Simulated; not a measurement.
Reactions of Ge$_{3}$H$_{12}$Si$_{2}$, SMILES `[SiH3][GeH2][GeH2][SiH2][GeH3]`.

Isolated molecules relaxed with PBE0-D4/def2-TZVP; ΔE leaves out vibrations. CCSD(T)/CBS adds triple-zeta CCSD(T) − MP2 to the extrapolated MP2 energy (def2 sets, frozen cores). This one scheme is used for every species. For Ge outer-core shells are correlated without core-valence functions, which leaves a few kJ/mol of doubt a bond. Scalar relativity is left out up to krypton. One conformer a species, not always the lowest.

Problem. Order these by ΔE at CCSD(T)/CBS, lowest first. (Estimate.)
A. `[SiH3][GeH2][GeH2][SiH2][GeH3]` + `[SiH3][SiH3]` → `[SiH3][SiH2][GeH2][SiH2][GeH3]` + `[SiH3][GeH3]`
B. `[SiH3][GeH2][GeH2][SiH2][GeH3]` + H₂ → `[GeH3][SiH2][GeH3]` + `[SiH3][GeH3]`
C. `[SiH3][GeH2][GeH2][SiH2][GeH3]` + `[SiH3][SiH2][GeH3]` → `[SiH3][GeH2][GeH2][SiH2][SiH2][GeH3]` + `[SiH3][GeH3]`
D. `[SiH3][GeH2][GeH2][SiH2][GeH3]` + `[OH][Ge][OH]` → `[OH][Ge][O][SiH3]` + `[GeH3][SiH2][GeH2][GeH3]`
E. `[SiH3][GeH2][GeH2][SiH2][GeH3]` → `[SiH3][GeH2][GeH2][GeH3]` + `[SiH2]`
F. `[SiH3][GeH2][GeH2][SiH2][GeH3]` + `CN[SiH2]F` → `CN([SiH3])[SiH2]F` + `[GeH3][SiH2][GeH2][GeH3]`

Solution. D (-19.2 kcal/mol), F (-5.8 kcal/mol), C (-1.0 kcal/mol), A (+3.6 kcal/mol), B (+7.0 kcal/mol), E (+59.4 kcal/mol).

Largest T1 diagnostic: 0.015, for `[OH][Ge][OH]`.

Wall-clock times of runs on species here: PBE0-D4/def2-TZVP vibrational analysis (11 runs), 0.15 s to 5.2 min each. They ran on 2 to 4 threads of various AMD EPYC, Arm Neoverse and Intel Xeon processors (where recorded), plus one NVIDIA H100 GPU for 2 of the runs. Some shared hosts and GPUs; development build.
